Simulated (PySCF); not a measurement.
Start geometry of `Br[SiH2]OC1CC1` from GFN2-xTB (Å):
```
atom  x, y, z in Å
Br1    2.8237   -0.6751    2.3562
Si2    2.0051    0.5982    0.7731
O3     0.5066    0.0268    0.6837
C4    -0.5290    0.3369   -0.1743
C5    -1.8243   -0.3786    0.0271
C6    -0.9647   -0.6979   -1.1639
H7     2.7878    0.3796   -0.4338
H8     2.0490    1.9769    1.2352
H9    -0.5408    1.3795   -0.4736
H10   -2.7402    0.1704   -0.1235
H11   -1.8621   -1.1056    0.8233
H12   -0.4363   -1.6388   -1.1602
H13   -1.2835   -0.3711   -2.1415
```

Task: What comes out of this run: PBE0-D3(BJ)/def2-SVP geometry optimisation, gas phase (PySCF 2.14.0)?

Result: 
```
atom  x, y, z in Å
Br1    2.9444   -0.6303    2.5021
Si2    1.9510    0.3275    0.7763
O3     0.3210    0.0911    0.9831
C4    -0.6170    0.4533    0.0195
C5    -1.8476   -0.3777   -0.0693
C6    -0.8213   -0.4345   -1.1709
H7     2.4370   -0.3236   -0.4715
H8     2.2900    1.7775    0.7863
H9    -0.7184    1.5374   -0.1214
H10   -2.8023    0.1197   -0.2571
H11   -1.8951   -1.2297    0.6133
H12   -0.2004   -1.3327   -1.2256
H13   -1.0502    0.0230   -2.1370
```

The energy falls by 4.0 kcal/mol over 14 energy and gradient evaluations, the largest force component goes from 0.0282 to 2.7e-04 Eh/bohr, and the atoms move by 0.368 Å rms after alignment. The bond that changes most is Si2–O3 (oxygen-bound silicon to silyl ether oxygen), which lengthens by 0.054 Å. Bonds longer at the end by more than 0.005 Å: 10 of 13; shorter: 1. Among the angles that change most is Si2–O3–C4, from 130.9° to 122.6°. Among the dihedrals that turn most is Si2–O3–C4–H9, from -34° to -68°. Rotational constants go from 5710, 726.0, 683.7 to 6781, 678.8, 653.8 MHz. The orientation of the end geometry is arbitrary; only internal coordinates are fixed.

The run used 141 basis functions and 94 SCF cycles in all.

No frequency check. One conformer, not necessarily the lowest.

Timing: the PBE0-D3(BJ)/def2-SVP geometry optimisation behind this (13 atoms in its input) took 83 s of wall time on one thread (processor not recorded).
